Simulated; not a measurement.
Geometry optimisation, RKS PBE-D4/6-31G*.

The input (input.yaml):

```yaml
crystal:
  periodic: [false, false, false]
  atoms:
    - { symbol: Si, position_ang: [-0.943687, -0.260083, 0.245642] }
    - { symbol: H, position_ang: [1.346643, 0.204707, 1.515733] }
    - { symbol: C, position_ang: [2.0817, 0.054495, 0.701788] }
    - { symbol: H, position_ang: [2.096435, -1.008704, 0.411016] }
    - { symbol: H, position_ang: [1.830796, 0.675819, -0.173226] }
    - { symbol: H, position_ang: [3.074761, 0.354077, 1.08152] }
    - { symbol: C, position_ang: [-0.974199, 1.453801, -0.620799] }
    - { symbol: H, position_ang: [-1.995227, 1.599153, -1.034648] }
    - { symbol: H, position_ang: [-0.8162, 2.273952, 0.104245] }
    - { symbol: H, position_ang: [-0.259338, 1.559763, -1.456287] }
    - { symbol: F, position_ang: [-0.381784, -1.193079, -0.988484] }
basis:
  gaussian: { orbitals: "6-31G*" }
hamiltonian:
  xc: pbe
  dispersion: d4
relax:
  f_tol: 0.03
  max_steps: 50
```

Run as:

```bash
$ dft run input.yaml --threads 1 --pin off --max-ram 2048MiB --backend cpu --events-out ev --progress --plain --runs-dir out
```

**Question.** Where does it end, and by what steps?

**Answer.** The forces met the threshold. The force dipped under the threshold on the way, but the program's further checks kept it going. After 17 steps the energy has fallen by 0.039 eV; H5 moved furthest, 0.78 Å.

```csv
step,energy less start (eV),largest force component (eV/Å),accepted
0,0.0000,0.156,yes
1,-0.0143,0.127,yes
2,-0.0164,0.082,yes
3,-0.0183,0.034,yes
4,-0.0202,0.120,yes
5,-0.0190,0.361,no
6,-0.0227,0.086,yes
7,-0.0261,0.092,yes
8,-0.0260,0.299,no
9,-0.0279,0.051,yes
10,-0.0311,0.072,yes
11,-0.0337,0.142,yes
12,-0.0350,0.226,yes
13,-0.0262,0.264,no
14,-0.0380,0.015,yes
15,-0.0386,0.023,yes
16,-0.0388,0.056,yes
17,-0.0390,0.018,yes
```

```xyz
11
Properties=species:S:1:pos:R:3
Si -1.140 -0.272 0.367
H 1.470 0.320 1.515
C 2.166 0.174 0.671
H 1.740 -0.536 -0.054
H 2.351 1.141 0.179
H 3.111 -0.233 1.064
C -1.001 1.361 -0.625
H -1.874 1.424 -1.308
H -1.038 2.248 0.032
H -0.096 1.411 -1.256
F -0.629 -1.324 -0.798
```

Whether the end is a true minimum wasn't checked by a vibrational analysis.

Time of the run: 48 s on 1 thread of Arm Neoverse V1, on a shared host, peak memory 0.12 GiB.
